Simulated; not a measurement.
As V, 29 electrons, occupied as [Ne] 3s2 3p5.5 3d10 4s1 4f0.5 (fractional occupations, a model configuration).

Method: scalar-relativistic Kohn-Sham, PBE, spin-unpolarised, spherical densities, point nucleus; computed with a radial shooting solver on a logarithmic mesh with Libxc functionals.

Energy parts (eV):
part                       energy
total                  -61328.385
kinetic                 62514.323
electron-nucleus      -146105.764
Hartree                 24487.690
exchange-correlation    -2224.633

Orbitals (lengths in bohr, moments of r in powers of bohr; r(90%) holds 90 % of the orbital's charge):
orbital  occ.  eigenvalue (eV)       <r^4>  r(90%)      <r>     <r^2>
1s          2        -11785.03  0.00001998  0.0813  0.04549  0.002786
2s          2        -1549.328    0.004065   0.313   0.2027   0.04845
2p          6        -1366.548    0.002967   0.289   0.1771   0.03842
3s          2        -250.7707      0.2646   0.887   0.5951    0.4075
3p        5.5        -193.9809      0.3268   0.936   0.6117    0.4385
3d         10        -100.2788      0.6033    1.08   0.6524    0.5284
4s          1         -61.2828       13.35    2.37    1.630     2.997
4f        0.5         -17.8769       302.0    5.21    3.537     14.08

The highest occupied level is 4f at -17.877 eV. Summed over all electrons, <r^2> = 18.88 bohr^2, which gives a Langevin (diamagnetic) susceptibility term of -15 x 10^-6 cm^3/mol.

Timing: the run behind this took 0.12 s of wall time on one thread (processor not recorded).
